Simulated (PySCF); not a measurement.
Field gradients from PBE0/pcSseg-1 densities (PySCF, non-relativistic) at PBE0-D3(BJ)/def2-SVP geometries, isolated species, one conformer each; χzz is the principal value of largest magnitude, with Q(14N) = 0.02044 b. The basis is small and wasn't made for field gradients, so the couplings can be 20 % off.

(1) These 14N couplings (χzz in MHz, η) are listed in rising order: (-5.369, 0.49); (-4.655, 0.27); (-4.350, 0.46); (0.782, 0.71). Assign them to: N2 (imine nitrogen) in `[CH2:1]=[N:2][C@@H:3]1[CH2:4][CH2:5][N:6]([SiH3:7])[CH2:8]1`; the silicon-bound nitrogen of `N[SiH2][SiH2]C[SiH3]`; the nitrogen bonded to B and C of `[H]B([H])N=C=S`; the pyridine-type nitrogen of `Brc1ccns1`.

Answers

(1) -5.369 MHz, η 0.49: N2 (imine nitrogen) in `[CH2:1]=[N:2][C@@H:3]1[CH2:4][CH2:5][N:6]([SiH3:7])[CH2:8]1`; -4.655 MHz, η 0.27: the silicon-bound nitrogen of `N[SiH2][SiH2]C[SiH3]`; -4.350 MHz, η 0.46: the pyridine-type nitrogen of `Brc1ccns1`; 0.782 MHz, η 0.71: the nitrogen bonded to B and C of `[H]B([H])N=C=S`.

All sites together:

```tsv
nucleus	site	Vzz (au)	η	χzz (MHz)
14N	N2 (imine nitrogen) in [CH2:1]=[N:2][C@@H:3]1[CH2:4][CH2:5][N:6]([SiH3:7])[CH2:8]1	-1.118	0.49	-5.369
14N	the silicon-bound nitrogen of N[SiH2][SiH2]C[SiH3]	-0.969	0.27	-4.655
14N	the nitrogen bonded to B and C of [H]B([H])N=C=S	0.163	0.71	0.782
14N	the pyridine-type nitrogen of Brc1ccns1	-0.906	0.46	-4.350
```

Time and hardware: 4 timed runs behind this (PBE0/pcSseg-1 NMR shielding; inputs of 6 to 20 atoms) took 3.4 to 32 s of wall time each, on one thread of Arm Neoverse V2 or Intel Xeon Platinum 8375C (where recorded). Some hosts were shared, so the times are rough.
